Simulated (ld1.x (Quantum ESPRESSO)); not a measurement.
plutonium: PAW pseudisation with PBE, fully relativistic reference atom.

- Element: plutonium
- Generator: ld1.x (Quantum ESPRESSO) 7.5
- Type: PAW
- Functional: PBE
- Relativity: fully relativistic
- Frozen core: [Xe] 4f14 5d10
- Valence charge: 16
- Reference configuration: 5f6 6s2 6p6 6d0 7s0 7p0 (charge +2)
- Partial waves: 6s (bound): rcut 2.15, rcutus 2.30 bohr; 7s (bound, empty): rcut 2.15, rcutus 2.30 bohr; 6p (bound): rcut 2.70, rcutus 3.70 bohr; 7p (bound, empty): rcut 2.70, rcutus 3.70 bohr; 6d (bound, empty): rcut 0.80, rcutus 0.90 bohr; 6d channel at 0.4 Ry: rcut 0.80, rcutus 0.90 bohr; 5f (bound): rcut 1.35, rcutus 1.60 bohr; 5f channel at 0.85 Ry: rcut 1.35, rcutus 1.60 bohr
- Local potential: all-electron potential smoothed inside 2.65 bohr (lloc = -1)
- Core correction: Bessel-smoothed model core inside 0.92 bohr
- Augmentation charge: BESSEL, radius 0.60 bohr

Open shells are filled in proportion to 2j + 1 (rel_dist='average').

What the tests gave:

| Quantity | Value |
| --- | --- |
| Configuration tests | test run stopped at test 1 of 7 (negative rho) |

The ghost test of this file was not conclusive. The 6d radius (0.90 bohr) lies inside the outermost node of the all-electron wave (1.03 bohr), which a nodeless pseudo-wave cannot match soundly.

Generation and tests took about 4.2 s on one core of a shared server CPU.
